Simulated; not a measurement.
Reaction (ligand exchange at the Al–C bond): `[NH2][AlH][CH]=O` + HBr → `[NH2][AlH][Br]` + `C=O`

Gas-phase electronic energies from the program, PBE0-D4/def2-TZVP geometries. CCSD(T)/CBS adds triple-zeta CCSD(T) − MP2 to the extrapolated MP2 energy (def2 sets, frozen cores). This one scheme is used for every species. Functionals use def2-TZVPP. For Br outer-core shells are correlated without core-valence functions, which leaves a few kJ/mol of doubt a bond. Scalar relativity is left out up to krypton. Each species was taken in one conformer, which may not be the lowest.

`[NH2][AlH][CH]=O`:

Cartesian coordinates in Å:
```
N -1.289 0.736 0.412
Al -0.381 -0.688 -0.075
C 1.577 -0.260 -0.365
O 1.922 0.888 -0.182
H -2.273 0.788 0.616
H -0.850 1.637 0.522
H -1.068 -2.105 -0.248
H 2.362 -0.995 -0.679
```

HBr:

```xyz
2

Br    0.550   -0.401   -0.203
H    -0.550    0.401    0.203
```

`[NH2][AlH][Br]`:

Z-matrix (Å, degrees):
```
N
Al 1 1.756
H 1 1.007 2 125.0
H 1 1.007 2 124.3 3 -180.0
Br 2 2.258 1 117.4 3 -0.0
H 2 1.571 1 121.8 3 180.0
```

`C=O`:

Cartesian coordinates in Å:
```
C 0.002 0.000 0.004
O -0.511 -0.044 -1.074
H -0.515 -0.360 0.917
H 1.024 0.404 0.153
```

(1) Is it downhill or uphill in electronic energy at CCSD(T)/CBS, and by how much? (Estimate.)

(2) What do these levels give: B2PLYP, r2SCAN, r2SCANh, CCSD(T)/def2-SVP, CCSD/def2-TZVPP, CCSD/CBS(def2)? (Estimate.)

(3) What do rigid-rotor, harmonic-oscillator terms from PBE0-D4/def2-TZVP frequencies (298.15 K, 1 bar) make of the CCSD(T)/CBS value? (Best estimate.)

Largest T1 diagnostic among the species: 0.015.

## Answers

(1) The program gave: Downhill: ΔE = -186.8 kJ/mol.

(2) The program gave: B2PLYP -185.5, r2SCAN -186.4, r2SCANh -189.1, CCSD(T)/def2-SVP -184.0, CCSD/def2-TZVPP -187.3, CCSD/CBS(def2) -189.6 kJ/mol.

(3) The program gave: ΔZPE = +10.9 kJ/mol, ΔH = -177.6 kJ/mol, ΔS = 5 J/(mol·K), ΔG = -179.2 kJ/mol.

In def2-TZVPP, CCSD(T) changes the Hartree–Fock value by +21.2 kJ/mol (the triples alone add +2.8 kJ/mol) and MP2 changes it by +13.1 kJ/mol. From r2SCAN to r2SCAN0 (25 % exact exchange), in def2-TZVPP and without D4, ΔE moves by −6.4 kJ/mol. Leaving LDA and LC-ωPBE aside and taking each functional with its dispersion term where it has one, the values, not all of them listed here, spread over 22.7 kJ/mol, from PBE-QIDH to BLYP-D4. LDA lies +3.2 kJ/mol from PBE without D4.

Wall times of runs on species here (2 to 8 atoms): BLYP-D4/def2-TZVPP single point (4 runs), 0.35 to 2.5 s each; CCSD(T)/def2-SVP single point (4 runs), 0.3 to 2.6 s each; LC-wPBE/def2-TZVPP single point (2 runs), 0.55 to 2.5 s each; PBE0-D4/def2-TZVP relaxation (4 runs), 2.5 to 26 s each; CCSD(T)/def2-TZVPP single point (4 runs), 0.89 to 46 s each; PBE0-D4/def2-TZVP vibrational analysis (4 runs), 3.5 to 96 s each. They ran on 2 threads of AMD EPYC 7R13 or Arm Neoverse V1 (where recorded). Some hosts were shared, and the program was a development build.
